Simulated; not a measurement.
Two isomers of C3H2F4: A = `F/C=C/C(F)(F)F`, B = `FC(F)=CC(F)F`.

Program: an electronic-structure code. Geometries: PBE0-D4/def2-TZVP. ΔE: electronic, gas phase. CCSD(T)/CBS adds triple-zeta CCSD(T) − MP2 to the extrapolated MP2 energy (def2 sets, frozen cores). DFT in def2-TZVPP. B3LYP here is the variant with VWN-RPA as its local correlation; programs differ in this. Each species was taken in one conformer, which may not be the lowest.

A:

```xyz
9

F     0.806   -2.354    0.641
C     0.048   -1.287    0.431
C     0.550   -0.169   -0.055
C    -0.298    1.027   -0.291
F     0.136    2.079    0.419
F    -1.580    0.826    0.039
F    -0.271    1.396   -1.580
H    -0.991   -1.444    0.697
H     1.600   -0.075   -0.302
```

B:

Z-matrix (Å, degrees):
```
C
C 1 1.480
F 1 1.360 2 110.1
F 1 1.360 2 110.1 3 -117.1
H 1 1.093 2 113.6 3 121.5
C 2 1.319 1 122.4 3 -121.4
H 2 1.081 1 118.7 3 58.6
F 6 1.307 2 124.5 1 -180.0
F 6 1.310 2 125.4 1 0.0
```

Problem. Which isomer does CCSD(T)/CBS put lower? Give the gap. (Estimate.)

Solution. Computed: A, by 36.3 kJ/mol.

Problem. Give E(B) − E(A) in kJ/mol with MP2/def2-TZVPP, B3LYP, ωB97M-V, PBE-D4, B3LYP-D4, CCSD(T)/def2-TZVPP, r2SCAN-D4. (Estimate.)

Solution. The calculation gave: MP2/def2-TZVPP 35.4, B3LYP 29.5, ωB97M-V 34.9, PBE-D4 27.0, B3LYP-D4 30.3, CCSD(T)/def2-TZVPP 36.6, r2SCAN-D4 33.1. None reverses the order clearly.

Problem. Does the order hold for the free energy at 298.15 K (harmonic terms from PBE0-D4)? (An estimate is asked.)

Solution. Computed: Yes: G(B) − G(A) = +36.6 kJ/mol, for one conformer each. Modes under 60 cm⁻¹, often nearly free rotors, make the harmonic entropy too high.

Largest T1 diagnostic: 0.012.

From PBE to PBE0 (25 % exact exchange), in def2-TZVPP and without D4, E(B) − E(A) moves by +3.6 kJ/mol. At CCSD(T), def2-SVP lies +7.5 kJ/mol from the extrapolated value and def2-TZVPP +0.3 kJ/mol.

Wall times of runs on species here (9 atoms): PBE-D4/def2-TZVPP single point (2 runs), 2.4 to 3.4 s each on 2 to 4 threads; r2SCAN-D4/def2-TZVPP single point (2 runs), 4.8 to 6 s each on 2 to 4 threads; CCSD(T)/def2-SVP single point (2 runs), 11 to 18 s each on 2 to 4 threads; CCSD(T)/def2-TZVPP single point (2 runs), 4.6 s to 5.1 min each on 2 to 4 threads, plus one NVIDIA H100 GPU for one of the runs. The processor was Arm Neoverse V1 (where recorded). Some hosts and some GPUs were shared, and the program was a development build.
